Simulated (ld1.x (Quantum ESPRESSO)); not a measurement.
PBE RRKJ dataset for Te (Z = 52), fully relativistic all-electron reference.

ld1.x (Quantum ESPRESSO) 7.5 input, shortened:

```
&input
   title='Te', zed=52., rel=2, dft='PBE', iswitch=3,
   config='[Kr] 4d10 4f-2 5s2 5p3', rel_dist='average'
 /
 &inputp
   pseudotype=2, tm=.false., rho0=0.02, lloc=-2, rcloc=1.10,
   nlcc=.true.
 /
4
5S  1  0   2.00   0.00  1.85  1.85  0.0
5P  2  1   3.00   0.00  1.85  1.85  0.0
4D  3  2  10.00   0.00  1.35  1.35  0.0
4F  4  3  -2.00   0.25  1.80  1.80  0.0
 &test
   configts(1)='4d10 5s2 5p3'
 /
```

Open shells are filled in proportion to 2j + 1 (rel_dist='average').

All-electron outer shells of the reference configuration (PBE, scalar-relativistic, ld1.x):

| shell | level (eV) | outermost node (bohr) | outermost maximum (bohr) |
| --- | --- | --- | --- |
| 4p | -123.46 | 0.38 | 0.74 |
| 4d | -50.68 | 0.36 | 0.81 |
| 5s | -23.44 | 0.91 | 1.77 |
| 5p | -13.68 | 1.00 | 2.11 |

Problem. Estimate the cutoffs (Ry, on a coarse ladder) from which the occupation-weighted sum of valence levels, in a spherical-Bessel basis at the reference potential, stays within 10 and 1 mRy of its value at 400 Ry.

Solution. 90 Ry and 100 Ry.

Problem. What does a ghost test show?

Solution. Ghost states, extra bound levels that the all-electron valence spectrum of the same l lacks: s at -104.5 eV, p3/2 at -12.6 eV, p1/2 at -4.4 eV. A true bound ghost makes a file unfit for plane-wave use. The logarithmic derivative shows an extra or strongly shifted pseudo pole above the reference energy (p1/2 near -0.32 Ry).

Problem. Which valence shell sets the plane-wave cutoff?

Solution. 4d: its level needs 90 Ry to come within 1 mRy, against 45 Ry for 5s.

No test is counted, since the test run did not reproduce the reference configuration.

Run time: the calculation behind this took 5.8 s on one thread (processor not recorded).
